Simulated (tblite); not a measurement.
C₆H₁₂P (charge +1).
Z-matrix (Å and degrees, GFN2-xTB geometry), rows numbered from 1:
```
C 
C   1  1.3282
C   2  1.4915  1  126.52
P   2  1.8149  1  116.91  3   178.10
C   4  1.8001  2  121.52  1  -169.54
C   5  1.5345  4   65.81  2  -114.74
C   6  1.5042  4  122.09  5  -111.10
H   1  1.0770  2  120.87  3     0.46
H   1  1.0784  2  122.79  3  -179.63
H   3  1.0868  2  109.63  1    -0.91
H   3  1.0895  2  111.57  1  -120.54
H   3  1.0903  2  110.77  1   118.67
H   4  1.3743  2  114.75  1   -26.95
H   5  1.0848  4  116.53  6   108.43
H   5  1.0830  4  118.93  6  -110.24
H   6  1.0876  4  113.01  5   108.09
H   7  1.0892  6  108.94  4   158.22
H   7  1.0871  6  112.16  4    38.78
H   7  1.0877  6  110.94  4   -83.18
```

Structure optimised with GFN2-xTB, isolated species.

Masses are those of the commonest isotopes; rigid-rotor values at the optimised geometry. The values belong to one conformer with, in the numbering `[CH2:1]=[C:2]([CH3:3])[P@@H+:4]1[CH2:5][C@@H:6]1[CH3:7]`, C1–C2–P4–C5 -170°.

Q: Give the principal moments of inertia and the rotational constants in GHz.

A: Ia = 147.84, Ib = 346.24, Ic = 378.50 u·Å²; 505379 MHz·u·Å²/I gives 3418, 1460 and 1335 MHz, that is A = 3.4184, B = 1.4596, C = 1.3352 GHz.

Q: Classify the top.

A: An asymmetric top: κ = (2 × 1460 − 3418 − 1335)/(3418 − 1335) = -0.88.

Q: Is it planar, by Δ = Ic − Ia − Ib?

A: Not planar: Δ = Ic − Ia − Ib = -115.58 u·Å². For a rigid frame Δ = −2 Σ m c², so Σ m c² = 57.79 u·Å² lies off the ab plane: 17.34 from hydrogen and 40.45 from heavier atoms. The atom farthest from that plane is 1.97 Å away.

Q: Where do the levels up to J = 5 lie, in cm⁻¹?

A: Above 0(0,0):
J = 1: 1(0,1) 0.0932, 1(1,1) 0.1586, 1(1,0) 0.1627
J = 2: 2(0,2) 0.2795, 2(1,2) 0.3409, 2(1,1) 0.3533, 2(2,1) 0.5493, 2(2,0) 0.5495
J = 3: 3(0,3) 0.5584, 3(1,3) 0.6142, 3(1,2) 0.6391, 3(2,2) 0.8290, 3(2,1) 0.8300, 3(3,1) 1.1662, 3(3,0) 1.1662
J = 4: 4(0,4) 0.9294, 4(1,4) 0.9784, 4(1,3) 1.0199, 4(2,3) 1.2018, 4(2,2) 1.2046, 4(3,2) 1.5395, 4(3,1) 1.5395, 4(4,1) 2.0110, 4(4,0) 2.0110
J = 5: 5(0,5) 1.3918, 5(1,5) 1.4334, 5(1,4) 1.4955, 5(2,4) 1.6675, 5(2,3) 1.6740, 5(3,3) 2.0062, 5(3,2) 2.0064, 5(4,2) 2.4776, 5(4,1) 2.4776, 5(5,1) 3.0839, 5(5,0) 3.0839
The levels of one J sum to (2J + 1)J(J + 1)(A + B + C)/3.

Its GFN2-xTB frequencies are all real (lowest 16 cm⁻¹). No vibrational averaging or centrifugal distortion is included, and the geometry carries the error of its method.

These are computed values.

Wall times with 19 atoms in the input: GFN2-xTB harmonic vibrations run, 0.68 s; GFN2-xTB geometry optimisation, 0.89 s. They ran on one thread of Arm Neoverse V1. This isn't a like-for-like benchmark. The hosts were shared with other jobs.
